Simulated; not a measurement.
## Nudged elastic band run: BClFH3O

Input:

```yaml
crystal:
  periodic: [false, false, false]
  atoms:
    - { symbol: B, position_ang: [0.05277, 0.056519, 0.229132] }
    - { symbol: H, position_ang: [0.442712, 0.803329, 1.086069] }
    - { symbol: Cl, position_ang: [1.18842, -0.117418, -1.226002] }
    - { symbol: F, position_ang: [-1.277758, 0.052629, -0.082079] }
    - { symbol: O, position_ang: [0.214868, -1.529298, 0.960015] }
    - { symbol: H, position_ang: [0.807544, -2.014472, 0.336547] }
    - { symbol: H, position_ang: [-0.683456, -1.91229, 0.827119] }
basis:
  gaussian: { orbitals: "6-31G*" }
hamiltonian:
  xc: pbe
  dispersion: d4
neb:
  order_check: false
  images: 9
  f_tol: 0.05
  max_iterations: 60
  final_atoms:
    - { symbol: B, position_ang: [0.0092535, -0.63689684, -0.88209072] }
    - { symbol: H, position_ang: [0.2823838, -0.02524242, 3.04682427] }
    - { symbol: Cl, position_ang: [1.22909375, 0.34307255, -1.695878] }
    - { symbol: F, position_ang: [-1.28211632, -0.47948507, -1.20341843] }
    - { symbol: O, position_ang: [0.40766902, -1.53613277, 0.0569986] }
    - { symbol: H, position_ang: [-0.36414874, -2.00878107, 0.43023564] }
    - { symbol: H, position_ang: [0.46296498, -0.31753538, 2.37812964] }
  initial_path:
    images:
      - { positions_ang: [[0.05277, 0.056519, 0.229132], [0.442712, 0.803329, 1.086069], [1.18842, -0.117418, -1.226002], [-1.277758, 0.052629, -0.082079], [0.214868, -1.529298, 0.960015], [0.807544, -2.014472, 0.336547], [-0.683456, -1.91229, 0.827119]] }
      - { positions_ang: [[0.02127326, 0.03883712, 0.18067057], [0.37248217, 0.65423816, 1.17118034], [1.22395466, -0.08076486, -1.2103067], [-1.2855467, 0.0064652, -0.16868939], [0.26768194, -1.53127277, 0.87701284], [0.61912494, -2.0668693, 0.31492686], [-0.47387027, -1.68163457, 0.96600648]] }
      - { positions_ang: [[-0.01022348, 0.02115524, 0.13220914], [0.30225234, 0.50514733, 1.25629169], [1.25948932, -0.04411172, -1.1946114], [-1.2933354, -0.03969859, -0.25529977], [0.32049588, -1.53324754, 0.79401068], [0.43070588, -2.11926659, 0.29330671], [-0.26428454, -1.45097913, 1.10489396]] }
      - { positions_ang: [[-0.04172022, 0.00347336, 0.0837477], [0.23202251, 0.35605649, 1.34140303], [1.29502398, -0.00745858, -1.1789161], [-1.3011241, -0.08586239, -0.34191016], [0.37330982, -1.53522231, 0.71100852], [0.24228682, -2.17166389, 0.27168657], [-0.05469881, -1.2203237, 1.24378144]] }
      - { positions_ang: [[-0.07321695, -0.01420852, 0.03528627], [0.16179268, 0.20696566, 1.42651438], [1.33055864, 0.02919457, -1.1632208], [-1.3089128, -0.13202618, -0.42852055], [0.42612375, -1.53719707, 0.62800636], [0.05386775, -2.22406119, 0.25006642], [0.15488692, -0.98966827, 1.38266892]] }
      - { positions_ang: [[-0.10471369, -0.0318904, -0.01317516], [0.09156286, 0.05787482, 1.51162572], [1.3660933, 0.06584771, -1.1475255], [-1.3167015, -0.17818998, -0.51513093], [0.47893769, -1.53917184, 0.5450042], [-0.13455131, -2.27645848, 0.22844628], [0.36447265, -0.75901283, 1.5215564]] }
      - { positions_ang: [[-0.08192025, -0.15289169, -0.18695827], [0.12972704, 0.04125138, 1.81866543], [1.33869339, 0.12129268, -1.257196], [-1.30978446, -0.23844899, -0.65278843], [0.46468396, -1.53856403, 0.44740308], [-0.18047079, -2.222923, 0.26880415], [0.38417112, -0.67071734, 1.69287105]] }
      - { positions_ang: [[-0.05912681, -0.27389298, -0.36074138], [0.16789123, 0.02462793, 2.12570514], [1.31129348, 0.17673764, -1.3668665], [-1.30286743, -0.29870801, -0.79044593], [0.45043022, -1.53795621, 0.34980196], [-0.22639028, -2.16938752, 0.30916202], [0.40386958, -0.58242185, 1.8641857]] }
      - { positions_ang: [[-0.03633337, -0.39489426, -0.5345245], [0.20605542, 0.00800448, 2.43274485], [1.28389357, 0.23218261, -1.476537], [-1.29595039, -0.35896703, -0.92810343], [0.43617649, -1.5373484, 0.25220084], [-0.27230977, -2.11585203, 0.34951989], [0.42356805, -0.49412636, 2.03550035]] }
      - { positions_ang: [[-0.01353994, -0.51589555, -0.70830761], [0.24421961, -0.00861897, 2.73978456], [1.25649366, 0.28762758, -1.5862075], [-1.28903335, -0.41922605, -1.06576093], [0.42192276, -1.53674058, 0.15459972], [-0.31822925, -2.06231655, 0.38987776], [0.44326651, -0.40583087, 2.20681499]] }
      - { positions_ang: [[0.0092535, -0.63689684, -0.88209072], [0.2823838, -0.02524242, 3.04682427], [1.22909375, 0.34307255, -1.695878], [-1.28211632, -0.47948507, -1.20341843], [0.40766902, -1.53613277, 0.0569986], [-0.36414874, -2.00878107, 0.43023564], [0.46296498, -0.31753538, 2.37812964]] }
```

Launched with:

```bash
$ dft run input.yaml --threads 1 --pin off --max-ram 2048MiB --backend cpu --events-out ev --progress --plain --runs-dir out
```

Output, in part (warnings, iteration lines, the closing report on the highest movable image, with atoms numbered from 0):

```
NEB end point (image 0): max|allowed force component| = 9.357e-3 eV/Å (the criterion of neb.relax_end_points is 1.000e-2)
NEB end point (image 10): max|allowed force component| = 2.461e-2 eV/Å (the criterion of neb.relax_end_points is 1.000e-2)
NEB iter   1: max|band force component| = 4.215e1 eV/Å  barrier→ = 7.3908 eV  barrier← = 8.1947 eV  Δτ_max = 0.2000 Å  (279 SCF iters)
NEB iter   2: max|band force component| = 6.348e0 eV/Å  barrier→ = 1.5519 eV  barrier← = 2.3558 eV  Δτ_max = 0.1949 Å  (299 SCF iters)
NEB iter   3: max|band force component| = 6.292e0 eV/Å  barrier→ = 1.4003 eV  barrier← = 2.2041 eV  Δτ_max = 0.1026 Å  (274 SCF iters)
NEB iter   4: max|band force component| = 1.682e0 eV/Å  barrier→ = 1.1140 eV  barrier← = 1.9179 eV  Δτ_max = 0.1998 Å  (256 SCF iters)
NEB iter   5: max|band force component| = 2.229e0 eV/Å  barrier→ = 0.9526 eV  barrier← = 1.7564 eV  Δτ_max = 0.0986 Å  (261 SCF iters)
NEB iter   6: max|band force component| = 2.469e0 eV/Å  barrier→ = 0.9737 eV  barrier← = 1.7775 eV  Δτ_max = 0.0504 Å  (252 SCF iters)
NEB iter   7: max|band force component| = 1.204e0 eV/Å  barrier→ = 0.9958 eV  barrier← = 1.7997 eV  CI = image 5  Δτ_max = 0.1016 Å  (254 SCF iters)
NEB iter   8: max|band force component| = 4.471e-1 eV/Å  barrier→ = 1.0843 eV  barrier← = 1.8882 eV  CI = image 5  Δτ_max = 0.2000 Å  (242 SCF iters)
NEB iter   9: max|band force component| = 2.487e0 eV/Å  barrier→ = 1.0784 eV  barrier← = 1.8823 eV  CI = image 5  Δτ_max = 0.0977 Å  (244 SCF iters)
NEB iter  10: max|band force component| = 9.608e-1 eV/Å  barrier→ = 1.0730 eV  barrier← = 1.8769 eV  CI = image 5  Δτ_max = 0.1661 Å  (245 SCF iters)
NEB iter  11: max|band force component| = 7.047e-1 eV/Å  barrier→ = 1.0711 eV  barrier← = 1.8749 eV  CI = image 5  Δτ_max = 0.1889 Å  (254 SCF iters)
NEB iter  12: max|band force component| = 1.260e0 eV/Å  barrier→ = 1.0707 eV  barrier← = 1.8746 eV  CI = image 5  Δτ_max = 0.0956 Å  (238 SCF iters)
NEB iter  13: max|band force component| = 7.920e-2 eV/Å  barrier→ = 1.0706 eV  barrier← = 1.8745 eV  CI = image 5  Δτ_max = 0.0718 Å  (215 SCF iters)
NEB iter  14: max|band force component| = 8.211e-2 eV/Å  barrier→ = 1.0706 eV  barrier← = 1.8745 eV  CI = image 5  Δτ_max = 0.0155 Å  (210 SCF iters)
NEB iter  15: max|band force component| = 2.581e-2 eV/Å  barrier→ = 1.0706 eV  barrier← = 1.8745 eV  CI = image 5  Δτ_max = 0.0000 Å  (434 SCF iters)
Total energy: -18001.54072191 eV, -661.5444196476 hartree
Atom 0 at     0.063351    -0.304203    -0.000420 Å, force     0.000668     0.001135     0.002255 eV/Å
Atom 1 at     0.142750     0.234715     1.259267 Å, force     0.000198    -0.002145    -0.000947 eV/Å
Atom 2 at     1.328635     0.477281    -1.005676 Å, force     0.000033    -0.000318     0.000492 eV/Å
Atom 3 at    -1.227455    -0.258738    -0.414229 Å, force    -0.001482     0.000595    -0.000872 eV/Å
Atom 4 at     0.471858    -1.737215     0.479234 Å, force     0.000879    -0.000313     0.000143 eV/Å
Atom 5 at    -0.352876    -2.274410     0.474223 Å, force    -0.000637    -0.001629     0.000088 eV/Å
Atom 6 at     0.318838    -0.798432     1.338403 Å, force     0.000341     0.002674    -0.001159 eV/Å
Dipole moment:    -0.290873    -0.391515     0.464027 e Å
```

It converged. Neighbouring images differ by up to 1.3 eV, so the band resolves the path poorly. A vibrational analysis at the climbing image gives one clearly imaginary mode, 1276i cm⁻¹: a first-order saddle point. The orbitals stay closed-shell, which can raise the energy where a bond breaks towards radicals; this wasn't checked here.

Final band (atoms are numbered from 1 in the order of the input):

| image | path coordinate (Å) | energy (eV) | B1–H2 (Å) | O5–H7 (Å) | H2–H7 (Å) |
| --- | --- | --- | --- | --- | --- |
| 0 | 0.00 | 0.00 | 1.20 | 0.99 | 2.95 |
| 1 | 0.62 | 0.02 | 1.20 | 0.98 | 2.75 |
| 2 | 1.24 | 0.05 | 1.21 | 0.98 | 2.50 |
| 3 | 1.86 | 0.08 | 1.21 | 0.98 | 2.30 |
| 4 | 2.49 | 0.26 | 1.23 | 0.99 | 1.76 |
| 5 | 3.11 | 1.07 | 1.37 | 1.28 | 1.05 |
| 6 | 3.76 | -0.21 | 1.96 | 1.90 | 0.76 |
| 7 | 4.42 | -0.72 | 2.57 | 2.46 | 0.75 |
| 8 | 5.08 | -0.79 | 3.18 | 2.79 | 0.75 |
| 9 | 5.74 | -0.80 | 3.64 | 2.67 | 0.75 |
| 10 | 6.39 | -0.80 | 3.99 | 2.62 | 0.75 |

Time of the run: 3.4 min on 1 thread of Arm Neoverse V2 (shared host), peak memory 0.12 GiB.
